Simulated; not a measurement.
Values are calculated unless marked as measured or tabulated.
Og, configuration [Rn] 5f14 6d10 7s2 7p6 (a chosen configuration; the ground configuration is not known). Level of theory: Dirac Kohn-Sham, LDA (Slater exchange, Perdew-Wang correlation), spin-unpolarised, spherical densities, point nucleus (a radial shooting solver on a logarithmic mesh with Libxc functionals).

Normalised radial functions P(r) = r R(r) (large component), r in bohr:

r            5f7/2    6d5/2    7s1/2
0.0005003   0.0000   0.0000   0.0666
0.000689    0.0000   0.0000   0.0756
0.0009489   0.0000   0.0000   0.0844
0.001296    0.0000   0.0000   0.0922
0.001785    0.0000   0.0001   0.0978
0.002458    0.0000   0.0003   0.0989
0.003386    0.0000   0.0007   0.0925
0.004662    0.0000   0.0017   0.0749
0.006421    0.0001   0.0040   0.0426
0.008772    0.0004   0.0089  -0.0041
0.01208     0.0014   0.0197  -0.0628
0.01664     0.0044   0.0415  -0.1161
0.02291     0.0129   0.0816  -0.1340
0.03155     0.0357   0.1458  -0.0823
0.04345     0.0917   0.2262   0.0432
0.05983     0.2112   0.2810   0.1690
0.08174     0.4151   0.2299   0.1535
0.1126      0.6840   0.0058  -0.0623
0.155       0.8455  -0.2929  -0.2500
0.2135      0.6107  -0.3435  -0.0659
0.294      -0.1493   0.0591   0.3036
0.4049     -1.0559   0.5123   0.1820
0.5531     -1.4341   0.3446  -0.3584
0.7617     -1.1145  -0.4069  -0.4034
1.049      -0.5374  -0.9712   0.2949
1.445      -0.1577  -0.9078   0.8674
1.989      -0.0261  -0.5047   0.7859
2.74       -0.0021  -0.1772   0.3904
3.743      -0.0001  -0.0394   0.1159
5.154      0.0000  -0.0045   0.0178
7.098      0.0000  -0.0002   0.0012
9.775      0.0000  0.0000   0.0000

5f7/2: eigenvalue -146.84 eV, 1 radial node at r = 0.279 bohr, <r> = 0.621 bohr, 90 % of the charge inside 0.923 bohr. 6d5/2: eigenvalue -32.207 eV, 3 radial nodes at r = 0.113, 0.284, 0.649 bohr, <r> = 1.35 bohr, 90 % of the charge inside 1.96 bohr. 7s1/2: eigenvalue -27.989 eV, 6 radial nodes at r = 0.00856, 0.0394, 0.104, 0.225, 0.451, 0.933 bohr, <r> = 1.79 bohr, 90 % of the charge inside 2.55 bohr.

The run behind this needed 0.33 s of wall time on one thread of Arm Neoverse N1. The host was shared with other jobs.
